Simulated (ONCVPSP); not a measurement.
**Logarithmic derivatives: lutetium (Lu), ONCV**

```json
{
 "Element": "lutetium",
 "Generator": "ONCVPSP 4.0.1",
 "Type": "optimised norm-conserving Vanderbilt (ONCV)",
 "Functional": "PBEsol",
 "Relativity": "scalar-relativistic",
 "Frozen core": "[Kr] 4d10",
 "Valence charge": "25",
 "Reference configuration": "4f13 5s2 5p6 5d2 6s2",
 "Partial waves": "5s+6s: rc 1.80 bohr, ncon 4, nbas 7, qcut 6.3 1/bohr, 2 projectors; 5p: rc 1.80 bohr, ncon 4, nbas 8, qcut 6.5 1/bohr, 2 projectors, debl 2.1 Ha; 5d: rc 3.05 bohr, ncon 4, nbas 9, qcut 6.2 1/bohr, 2 projectors, debl 3.1 Ha; 4f: rc 1.00 bohr, ncon 4, nbas 8, qcut 14.9 1/bohr, 3 projectors, debl 1.2 Ha",
 "Local potential": "polynomial inside 0.85 bohr (lpopt 4, dvloc0 -1 Ha)",
 "Core correction": "Teter function fitted to the true core (icmod 2), fcfact 0.35"
}
```

The phase is arctan(r·R′/R) of the radial function R(r), unwrapped; energies in Ha, scanned from -4 to 5 Ha. A pole is an energy at which the radial function vanishes at the test radius. The pseudo phase is shifted by a multiple of π to meet the all-electron one at the reference energy, and phase errors are pseudo minus all-electron; the curves can meet again beyond the range given. Levels narrower than the energy grid can be missing from the lists of poles. Where the grid stepped over a known ghost or core level, its pole and its step of π were put in at the level’s energy.

```tsv
channel	radius (bohr)	reference energy (Ha)	poles, all-electron	poles, pseudo	unbroken range about the reference energy with phases within 0.05 rad	phase error 1 Ha above the reference energy (rad)
s	1.83	-0.18	-1.98	-1.98, -1.47	above -1.5	+0.001
p	1.83	-1.28	-0.50	-0.50	the whole range	-0.000
d	3.09	-0.10	0.11, 2.32	0.11, 2.32	below 3.6	+0.030
f	1.02	-0.62	0.62	0.62	the whole range	-0.000
```

Note: ghosts flagged at negative energy: s at -40.0 eV; GHOST(+) flagged for d at 80.8 eV, p at 152.0 eV. A true bound ghost makes a file unfit for plane-wave use.

Phases in the d channel:

```csv
E (Ha),all-electron,pseudo
-3.98,1.440,1.440
-3.50,1.431,1.431
-3.02,1.418,1.418
-2.54,1.401,1.401
-2.06,1.378,1.378
-1.58,1.343,1.343
-1.10,1.278,1.278
-0.62,1.095,1.095
-0.14,-0.970,-0.970
0.34,-1.779,-1.778
0.82,-2.819,-2.793
1.30,-4.387,-4.382
1.78,-4.608,-4.607
2.26,-4.702,-4.703
2.74,-4.779,-4.780
3.22,-4.896,-4.894
3.70,-5.460,-5.376
4.18,-7.487,-7.411
4.66,-7.715,-7.686
```

The ONCVPSP run behind this took 7 s on one thread (processor not recorded).
